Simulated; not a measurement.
Process, species as SMILES: CC[O][GeH2] -> CC[O][GeH2-] (an electron is taken up)
Each molecule is optimised on its own at B3LYP-D3(BJ)/def2-TZVP, one conformer each, not searched for the lowest.

Wanted: adiabatic electron affinity (electronic energy difference), positive where the reaction releases energy, in eV. Valence correlation only, unless marked. Open shells are spin-unrestricted. Spin-orbit coupling is left out. The frozen core is the preceding noble-gas configuration, with the filled d and f shells of earlier blocks. Non-relativistic. Anions need diffuse functions: aug- sets have them; def2-D sets add few; the other sets have none. CBS(X,Y): correlation extrapolated as X^-3; Hartree-Fock from the larger set. The bracket is a focal-point correction in the basis named.

```csv
level,program,adiabatic electron affinity (eV),minus last row
HF/aug-cc-pVDZ,unnamed code,0.69,-1.07
HF/cc-pVTZ,unnamed code,0.55,-1.21
BLYP-D3(BJ)/def2-TZVPD,unnamed code + dftd3,1.71,-0.05
revPBE/def2-TZVPD,unnamed code,1.66,-0.10
r2SCAN-D3(BJ)/def2-TZVPD,unnamed code + dftd3,1.62,-0.14
PBE0/def2-TZVPD,unnamed code,1.64,-0.12
BHLYP-D4/def2-TZVPD,unnamed code + dftd4,1.60,-0.16
CAM-B3LYP/def2-TZVPD,unnamed code,1.75,-0.01
MP2/cc-pVTZ,unnamed code,1.44,-0.32
"RI-MP2/CBS(aug-cc-pVTZ,aug-cc-pVQZ)",unnamed code,1.66,-0.10
SCS-MP2/STO-3G,unnamed code,-3.72,-5.48
SCS-MP2/cc-pVQZ,unnamed code,1.59,-0.17
CCSD/cc-pVDZ,unnamed code,1.27,-0.49
"RI-MP2/CBS(aug-cc-pVTZ,aug-cc-pVQZ)+[CCSD(T)-MP2]/aug-cc-pVDZ",unnamed code,1.78,0.02
"RI-MP2/CBS(aug-cc-pVTZ,aug-cc-pVQZ)+[CCSD(T)-MP2]/aug-cc-pVTZ",unnamed code,1.76,0.00
```
